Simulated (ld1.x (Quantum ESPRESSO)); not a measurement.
## Wu–Cohen ultrasoft dataset for boron (B), scalar-relativistic all-electron reference.

Input for ld1.x (Quantum ESPRESSO) 7.5:

```
&input
   title='B', zed=5., rel=1, dft='WC', iswitch=3,
   config='[He] 2s1.75 2p1.25 3d-2',
   nld=3, rlderiv=5.00, eminld=-3.0, emaxld=5.0, deld=0.02
 /
 &inputp
   pseudotype=3, tm=.true., lloc=-2, rcloc=2.85,
   nlcc=.true.,
   which_augfun='PSQ', rmatch_augfun=0.90,
   file_pseudopw='B.UPF', file_wfcaegen='ae.wfc', file_wfcncgen='nc.wfc', file_beta='beta', file_chi='chi', file_wfcusgen='us.wfc'
 /
6
2S  1  0   1.75   0.00  0.95  1.35  0.0
2S  1  0   0.00   0.90  0.95  1.35  0.0
2P  2  1   1.25   0.00  4.40  4.60  0.0
2P  2  1   0.00   1.75  4.40  4.60  0.0
3D  3  2  -2.00  -0.05  3.60  4.60  0.0
3D  3  2  -2.00   1.80  3.60  4.60  0.0
 &test
   configts(1)='2s1.75 2p1.25'
 /
```

Command:

```bash
ld1.x < B.in > B.out
```

Resulting log (shortened: banner, matrices, multipoles, cross overlaps and the repeated all-electron block are left out):

```
Program LD1 v.7.5
     --------------------------- All-electron run ----------------------------

     B
     scalar relativistic calculation

     atomic number is  5.00
     dft =WC   lsd =0 sic =0 latt =0  beta=0.20 tr2=1.0E-14
     Exchange-correlation= WC
                           (   1   4  11   4   0   0   0)
     mesh =1059 r(mesh) = 101.04461 a.u. xmin = -7.00 dx = 0.01250
     1 Ry =  13.60569312 eV, c = 137.03599908

     n l     nl                  e(Ry)          e(Ha)          e(eV)
     1 0     1S 1( 2.00)       -13.2621        -6.6311      -180.4401
     2 0     2S 1( 1.75)        -0.6988        -0.3494        -9.5074
     2 1     2P 1( 1.25)        -0.2701        -0.1350        -3.6745

     final scf error:  7.6E-15 reached in  21 iterations

     Etot =     -48.949124 Ry,     -24.474562 Ha,    -665.986764 eV

     Ekin =      48.780347 Ry,      24.390174 Ha,     663.690437 eV
     Encl =    -113.334698 Ry,     -56.667349 Ha,   -1541.997115 eV
     Eh   =      23.018039 Ry,      11.509020 Ha,     313.176377 eV
     Exc  =      -7.412813 Ry,      -3.706407 Ha,    -100.856463 eV

     normalization and overlap integrals

     s(1S/1S) =  1.000000  <r> =   0.3297  <r2> =    0.1477  r(max) =   0.2103
     s(2S/2S) =  1.000000  <r> =   1.9510  <r2> =    4.5882  r(max) =   1.5152
     s(2P/2P) =  1.000000  <r> =   2.2815  <r2> =    6.7499  r(max) =   1.5731

     ------------------------ End of All-electron run ------------------------

     --------------------- Generating US pseudopotential ---------------------

      Generating local potential from pseudized AE potential:
      Matching radius rcloc =   2.8500
      Enforcing V''(0)=0 (lloc=-2)

      Local pseudo, rcloc= 2.831 Estimated cut-off energy=     3.36 Ry

      Computing core charge for nlcc:

       r > 0.68 : true rho core
       r < 0.68 : rho core = a sin(br)/r    a=   2.19  b=   3.87

      Integrated core pseudo-charge :   0.53
      Wfc-us  2S rcutus= 1.337  Estimated cut-off energy=    24.14 Ry
      Wfc-us  2S rcutus= 1.337  Estimated cut-off energy=    26.85 Ry
      Wfc-us  2P rcutus= 4.552  Estimated cut-off energy=     4.01 Ry
      Wfc-us  2P rcutus= 4.552  Estimated cut-off energy=     7.20 Ry
      Wfc-us  3D rcutus= 4.552  Estimated cut-off energy=    10.62 Ry
      Wfc-us  3D rcutus= 4.552  Estimated cut-off energy=     5.30 Ry

     Q pseudized with Bessel functions
     Expected ecutrho=     534.9225 due to l1=  1   l2=  2

     ------------------- End of pseudopotential generation -------------------

     Computing logarithmic derivative in   4.99947
     Computing logarithmic derivative in   4.99947
     Computing the partial wave expansion
     R is outside the sphere for l=    0 j= 0.00
     R is outside the sphere for l=    0 j= 0.00
     R is outside the sphere for l=    1 j= 0.00
     R is outside the sphere for l=    1 j= 0.00
     R is outside the sphere for l=    2 j= 0.00
     R is outside the sphere for l=    2 j= 0.00

     ---------------------- Testing the pseudopotential ----------------------

     B
     scalar relativistic calculation

     atomic number is  5.00   valence charge is  3.00
     dft =WC   lsd =0 sic =0 latt =0  beta=0.20 tr2=1.0E-14
     mesh =1059 r(mesh) = 101.04461 xmin = -7.00 dx = 0.01250

     n l     nl             e AE (Ry)        e PS (Ry)    De AE-PS (Ry)
     1 0     2S   1( 1.75)       -0.69878       -0.69878        0.00000
     2 1     2P   1( 1.25)       -0.27007       -0.27007        0.00000

     eps = 1.1E-16  iter =  3

     Etot =     -48.949124 Ry,     -24.474562 Ha,    -665.986764 eV
     Etotps =    -5.675462 Ry,      -2.837731 Ha,     -77.218597 eV

     Ekin =       1.271706 Ry,       0.635853 Ha,      17.302438 eV
     Encl =      -8.327411 Ry,      -4.163706 Ha,    -113.300203 eV
     Ehrt =       3.959294 Ry,       1.979647 Ha,      53.868946 eV
     Ecxc =      -2.261538 Ry,      -1.130769 Ha,     -30.769791 eV
     (Ecc =      -0.592272 Ry,      -0.296136 Ha,      -8.058276 eV)
     Epseu=      -0.317513 Ry,      -0.158757 Ha,      -4.319988 eV

     ---------------------- End of pseudopotential test ----------------------
```

The ghost test of this file was not conclusive. Its overlap operator is not positive definite in a basis up to 400 Ry (lowest eigenvalue s -346.06), so the file is unfit for use: the generalised eigenproblem breaks down once the basis is large enough, and its test numbers describe a broken file.

Generation and configuration tests took about 1.5 s on one core of a shared server CPU.

Transferability test of the new file with ld1.x, input:

```
&input
   title='B', zed=5., rel=1, dft='WC', iswitch=2,
   config='[He] 2s1.75 2p1.25 3d-2'
 /
 &test
   file_pseudo='B.UPF', nconf=8,
   configts(1)='2s1.75 2p1.25',
   configts(2)='2s2 2p1',
   configts(3)='2s2 2p0',
   configts(4)='2s1 2p0',
   configts(5)='2s1 2p1',
   configts(6)='2s0 2p3',
   configts(7)='2s2 2p0.5',
   configts(8)='2s2 2p1.3'
 /
```

```bash
ld1.x < B.test.in > B.test.out
```

Pseudopotential blocks of its output, shortened (energy terms left out; the distinct warnings before each block abridged to one line each):

```
     ---------------------- Testing the pseudopotential ----------------------

     n l     nl             e AE (Ry)        e PS (Ry)    De AE-PS (Ry)
     1 0     2S   1( 1.75)       -0.69878       -0.69878        0.00000
     2 1     2P   1( 1.25)       -0.27007       -0.27007       -0.00000

     eps = 1.1E-16  iter =  3

     Etot =     -48.949124 Ry,     -24.474562 Ha,    -665.986764 eV
     Etotps =    -5.675462 Ry,      -2.837731 Ha,     -77.218597 eV

     ---------------------- End of pseudopotential test ----------------------

          ---------------------- Testing the pseudopotential ----------------------

     n l     nl             e AE (Ry)        e PS (Ry)    De AE-PS (Ry)
     1 0     2S   1( 2.00)       -0.68926       -0.68913       -0.00013
     2 1     2P   1( 1.00)       -0.26103       -0.26065       -0.00038

     eps = 4.4E-15  iter =  9

     Etot =     -49.056245 Ry,     -24.528122 Ha,    -667.444209 eV
     Etotps =    -5.782613 Ry,      -2.891307 Ha,     -78.676460 eV
     dEtot_ae =      -0.107120 Ry
     dEtot_ps =      -0.107151 Ry,   Delta E=       0.000031 Ry

     ---------------------- End of pseudopotential test ----------------------

          ---------------------- Testing the pseudopotential ----------------------

     n l     nl             e AE (Ry)        e PS (Ry)    De AE-PS (Ry)
     1 0     2S   1( 2.00)       -1.42705       -1.42783        0.00078
     2 1     2P   1( 0.00)       -0.97464       -0.96711       -0.00753  !

     eps = 6.9E-16  iter = 12

     Etot =     -48.457466 Ry,     -24.228733 Ha,    -659.297416 eV
     Etotps =    -5.183928 Ry,      -2.591964 Ha,     -70.530931 eV
     dEtot_ae =       0.491658 Ry
     dEtot_ps =       0.491534 Ry,   Delta E=       0.000124 Ry

     ---------------------- End of pseudopotential test ----------------------

          Warning: n=2, l=1 expected 0 nodes, found 1
     ---------------------- Testing the pseudopotential ----------------------

     n l     nl             e AE (Ry)        e PS (Ry)    De AE-PS (Ry)
     1 0     2S   1( 1.00)       -2.30224       -2.30255        0.00032
     2 1     2P   1( 0.00)       -1.85808       -1.84240       -0.01568  !

     eps = 1.9E-15  iter = 12

     Etot =     -46.597588 Ry,     -23.298794 Ha,    -633.992489 eV
     Etotps =    -3.323326 Ry,      -1.661663 Ha,     -45.216159 eV
     dEtot_ae =       2.351536 Ry
     dEtot_ps =       2.352136 Ry,   Delta E=      -0.000600 Ry

     ---------------------- End of pseudopotential test ----------------------

          ---------------------- Testing the pseudopotential ----------------------

     n l     nl             e AE (Ry)        e PS (Ry)    De AE-PS (Ry)
     1 0     2S   1( 1.00)       -1.43490       -1.44554        0.01064  !
     2 1     2P   1( 1.00)       -0.98386       -0.98820        0.00434

     eps = 6.3E-16  iter = 14

     Etot =     -48.005720 Ry,     -24.002860 Ha,    -653.151097 eV
     Etotps =    -4.724831 Ry,      -2.362415 Ha,     -64.284597 eV
     dEtot_ae =       0.943404 Ry
     dEtot_ps =       0.950631 Ry,   Delta E=      -0.007227 Ry

     ---------------------- End of pseudopotential test ----------------------

          BEWARE! Errors in PS-KS equations
     Warning: n=1, l=0 expected 0 nodes, found 1
     ---------------------- Testing the pseudopotential ----------------------

     n l     nl             e AE (Ry)        e PS (Ry)    De AE-PS (Ry)
     1 0     2S   1( 0.00)       -0.75431       -0.75431        0.00000
     2 1     2P   1( 3.00)       -0.32397       -0.02916       -0.29481  !

     eps = 9.4E-26  iter =  7

     Etot =     -48.197104 Ry,     -24.098552 Ha,    -655.755007 eV
     Etotps =    -0.679743 Ry,      -0.339872 Ha,      -9.248377 eV
     dEtot_ae =       0.752020 Ry
     dEtot_ps =       4.995719 Ry,   Delta E=      -4.243699 Ry

     ---------------------- End of pseudopotential test ----------------------

          ---------------------- Testing the pseudopotential ----------------------

     n l     nl             e AE (Ry)        e PS (Ry)    De AE-PS (Ry)
     1 0     2S   1( 2.00)       -1.03312       -1.03777        0.00466
     2 1     2P   1( 0.50)       -0.58931       -0.59120        0.00189

     eps = 6.5E-16  iter = 11

     Etot =     -48.846271 Ry,     -24.423135 Ha,    -664.587373 eV
     Etotps =    -5.571608 Ry,      -2.785804 Ha,     -75.805592 eV
     dEtot_ae =       0.102853 Ry
     dEtot_ps =       0.103854 Ry,   Delta E=      -0.001001 Ry

     ---------------------- End of pseudopotential test ----------------------
```

The test run then stopped with an error in chargeps: “negative rho”.
